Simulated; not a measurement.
Two structures of C2H7BO, closed shell, reached by relaxing down either side of one saddle point (PBE0-D4/def2-TZVP). Energies are electronic, without zero-point energy. Computed with an electronic-structure code (basis: def2-TZVPP and def2-QZVPP); correlated methods freeze the cores. Extrapolation: Hartree–Fock as exp(−7.88 √X), correlation as X^−2.97. First:

```xyz
11
angstrom
B -0.9789 -0.3488 0.3312
O 0.0933 -1.1153 0.6244
C 1.4123 -0.7589 0.2606
C -0.9289 1.0104 -0.4458
H -1.3567 0.8544 -1.4447
H -2.0255 -0.8076 0.7037
H 1.7335 0.1490 0.7780
H 1.5010 -0.6018 -0.8175
H 2.0677 -1.5797 0.5521
H 0.0617 1.4504 -0.5759
H -1.5794 1.7478 0.0338
```

Second:

B1  (-0.955, 0.207, 0.379)
O2  (0.095, -0.751, -0.320)
C3  (1.388, -0.855, 0.307)
C4  (-1.407, 1.262, -0.448)
H5  (0.174, -0.422, -1.225)
H6  (-1.126, -0.192, 1.491)
H7  (1.203, -1.212, 1.316)
H8  (1.864, 0.126, 0.339)
H9  (1.987, -1.576, -0.248)
H10  (-1.066, 1.439, -1.470)
H11  (-2.157, 1.973, -0.121)
(Å)

(1) Which bonds change from the first to the second?

(2) Give the saddle point's structure and its height above each. (To be estimated.)

The T1 diagnostic stays at or below 0.014.

Results:

(1) C₂H₇BO ([CH3][BH][O][CH3]) → CH₃B ([BH][CH2]) + CH₄O ([CH3][OH]) (still joined by a long B–O bond); bonds formed: O2–H5; bonds broken: C4–H5; bonds weakened to dative contacts: B1–O2.

(2) Computed: 3.400 eV above the first and 0.788 eV above the second (CCSD(T) at an estimated basis limit (MP2 extrapolated from triple and quadruple zeta, plus CCSD(T) − MP2 in triple zeta)).
B1  (-1.015, 0.035, 0.503)
O2  (0.029, -0.879, -0.155)
C3  (1.402, -0.756, 0.209)
C4  (-1.173, 1.124, -0.441)
H5  (-0.498, -0.182, -0.947)
H6  (-1.589, -0.413, 1.444)
H7  (1.495, -0.958, 1.278)
H8  (1.770, 0.251, -0.003)
H9  (1.977, -1.489, -0.356)
H10  (-0.331, 1.536, -1.004)
H11  (-2.068, 1.730, -0.530)
(Å)

Labels in which every atom is bracketed show which atoms are joined, not bond orders.

For scale, one of the runs: CCSD(T)/def2-TZVPP, 222 basis functions, launched by `dft run in.yaml --threads 4 --pin off --events-out ev --progress --plain --max-ram 9574MiB`. Time: 61 s of wall clock on 4 CPU threads of an Arm Neoverse V1; the host was shared. Peak host memory: 3.7 GiB.
